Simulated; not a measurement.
Ionisation ladder of mendelevium, from Md I to Md XXII. Each ion is in the ground configuration listed by NIST, and IE = E(next ion) - E(this ion). Calculated with a radial shooting solver on a logarithmic mesh with Libxc functionals: Dirac Kohn-Sham, exchange-only PBE, spin-unpolarised, spherical densities, finite nucleus; open shells fill j = l - 1/2 first; Fermi nuclear charge, rms radius 5.89 fm (estimated from 0.836 A^(1/3) + 0.57 fm).

species   configuration  E (hartree)  IE, Delta-SCF (eV)  <r> HOMO (bohr)  IE, NIST (eV)       kind  error (eV)
Md I      [Rn] 5f13 7s2  -35804.7178               6.253             1.13            6.6  semi-emp.      -0.327
Md II     [Rn] 5f13 7s1  -35804.4880              12.357             3.53           12.4  semi-emp.      -0.043
Md III        [Rn] 5f13  -35804.0339              25.275             1.11           24.3  semi-emp.      +0.975
Md IV         [Rn] 5f12  -35803.1050              41.198             1.06           40.0  semi-emp.      +1.198
Md V          [Rn] 5f11  -35801.5910              58.568             1.02             54     theory      +4.468
Md VI         [Rn] 5f10  -35799.4387              77.161            0.985             76     theory      +1.161
Md VII         [Rn] 5f9  -35796.6031              96.833            0.958             96     theory      +0.833
Md VIII        [Rn] 5f8  -35793.0445              117.48            0.934            115     theory        +2.4
Md IX          [Rn] 5f7  -35788.7271              139.03            0.912            144     theory        -4.9
Md X           [Rn] 5f6  -35783.6178              164.56             1.36            162     theory        +2.6
Md XI          [Rn] 5f5  -35777.5701              188.01             1.33            187     theory        +1.0
Md XII         [Rn] 5f4  -35770.6608              150.87             1.30            215     theory       -64.1
Md XIII    [Hg] 5f7 6p2  -35765.1163              214.16            0.878            240     theory       -25.8
Md XIV     [Hg] 5f6 6p2  -35757.2461              250.80            0.849            260     theory        -9.2
Md XV      [Hg] 5f6 6p1  -35748.0292              270.45            0.840            282     theory       -11.5
Md XVI         [Hg] 5f6  -35738.0902              286.02            0.832            307     theory       -21.0
Md XVII        [Hg] 5f5  -35727.5791              312.53            0.817            334     theory       -21.5
Md XVIII       [Hg] 5f4  -35716.0939              339.68            0.804            360     theory       -20.3
Md XIX         [Hg] 5f3  -35703.6109              367.47            0.791            386     theory       -18.5
Md XX          [Hg] 5f2  -35690.1067              395.87            0.779            412     theory       -16.1
Md XXI         [Hg] 5f1  -35675.5589              424.87            0.768            438     theory       -13.1
Md XXII            [Hg]  -35659.9453              467.34            0.995            462     theory        +5.3

Reference values: NIST Atomic Spectra Database (exp. = measured, semi-emp. = semi-empirical, theory = theoretical value adopted there). Errors are taken from the NIST values before rounding. The ionisation energy per charge of the ion left behind rises most, in proportion, at Md III ([Rn] 5f13), from 6.178 to 8.425 eV. Against the entries that are not theoretical the mean signed error is +0.4 % and the largest -5.0 %. Spin polarisation and multiplet splitting are left out, so open shells lie too high by an amount that depends on their filling. Where the value falls from one ion to the next, the NIST configurations are not the lowest of this model.

Beside tabulated values, note that spin-unpolarised runs miss the spin-polarisation part of the exchange energy of open shells.

Timing: 23 timed runs behind this took 0.21 to 0.29 s of wall time each (median 0.24 s), on one thread (processor not recorded).
